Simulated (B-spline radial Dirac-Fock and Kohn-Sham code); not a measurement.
# Core and valence levels of Lr⁸¹⁺

System: lawrencium as Lr⁸¹⁺ in the configuration [Ar] 3d4; nuclear rms radius 5.9465 fm (A = 266).

Input file task.json (cfg lists n, l and occupation; rrms is the nuclear radius in fm):

```json
{"items": [{
  "Z": 103,
  "q": 81,
  "cfg": [[1, 0, 2], [2, 0, 2], [2, 1, 6], [3, 0, 2], [3, 1, 6], [3, 2, 4]],
  "A": 266,
  "rrms": 5.9465,
  "do": ["binding"]
}]}
```

Launch: `python xray_run.py task.json out`

Model: multi-electron Dirac-Fock with separately optimised hole states, Breit and Lamb-shift corrections added in first order. Program: a radial finite-basis atomic code. Correlation and solid-state effects are left out. Energies are counted from the vacuum level.

All terms are in eV, carry their sign (relaxation lowers the binding energy) and add up to the binding energy; ⟨r⟩ is the mean radius of the orbital in the initial state.

```tsv
subshell	−ε (Koopmans)	relaxation	Breit	self-energy	vacuum polarisation	binding energy	⟨r⟩ (bohr)
1s	161221.2	-53.92	-716.96	-551.66	165.05	160063.7	0.011
2s	37163.8	-14.99	-95.27	-99.64	29.38	36983.2	0.047
2p1/2	36239.4	-19.88	-155.85	-15.91	5.40	36053.1	0.037
2p3/2	29324.4	-13.77	-72.97	-9.93	-0.68	29227.0	0.049
3s	14172.3	-2.15	-23.10	-25.53	7.63	14129.1	0.119
3p1/2	13781.6	-2.82	-37.37	-5.12	1.64	13737.9	0.110
3p3/2	11974.1	-1.83	-17.30	-3.41	-0.18	11951.3	0.129
3d	11288.2	-2.48	-11.70	0.36	-0.20	11274.1	0.114
```

For the deepest level, K (1s), the Breit terms make up -0.448 % of the binding energy, QED -0.242 % and orbital relaxation -0.034 %.

Going to the tabulated ground configuration of the next ion removes an electron from M4,5 (3d), computed at 11274.1 eV. NIST lists 11470 ± 160 eV as the ionisation energy of this species (theoretical), +195.85 eV from the computed value. Where a p, d or f shell is open in either ion the computed value averages over both j values and all terms, while the table refers to the lowest levels; that difference holds spin-orbit splitting (largest in heavy or highly charged ions), term energies where several electrons share open shells, and correlation, and it can reach 10 % or more.
